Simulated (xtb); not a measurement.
C3H12AsIn, triplet, at the geometry of the source list (GFN-xTB shapes and energies of metal compounds can be far from the true ones) (a higher spin typed on purpose: for a closed-shell molecule this is an excited state).

xtb was given this input:
```
$ xtb coord --gfn 1 --uhf 2 --json

# file coord
$coord
      0.1285013765       0.8269441521       1.5263317909  in
      4.3312522776       0.9013993614       1.1432843054  c
      5.1130319754      -0.9677287484       1.5115919271  h
      5.1956130070       2.2432938825       2.4436048518  h
      4.8148331929       1.4588685682      -0.7787561360  h
     -1.7954287910      -2.3787872457       3.4969381936  c
     -2.5224064312      -3.6653127913       2.0652816816  h
     -3.3720272968      -1.7283435136       4.6506159927  h
     -0.4779117369      -3.4081210658       4.6954025019  h
     -2.1731850433       3.9829757529      -0.0891950731  c
     -3.7405238911       4.4958474231       1.1444181411  h
     -2.9428704939       3.3574764056      -1.8936945495  h
     -1.0142160111       5.6519818661      -0.4138500213  h
     -0.2781676855      -2.1327449043      -3.7677359473  as
      1.4027437023      -4.1791293246      -4.7668341494  h
     -0.1468317199      -0.8611481950      -6.2922210772  h
     -2.5224064312      -3.5972826508      -4.6748044871  h
$end
```

**Question.** Give the dipole moment at the level GFN1-xTB run with xtb.

**Answer.** 0.44 D

**Question.** What is the computed partial charges in atom order (GFN1-xTB)?

**Answer.** In1 0.36, C2 -0.21, H3 0.03, H4 0.03, H5 0.03, C6 -0.21, H7 0.03, H8 0.03, H9 0.03, C10 -0.20, H11 0.03, H12 0.02, H13 0.03, As14 0.07, H15 -0.02, H16 -0.02, H17 -0.02

**Question.** Give the total energy at the level GFN1-xTB.

**Answer.** -16.481712 Ha
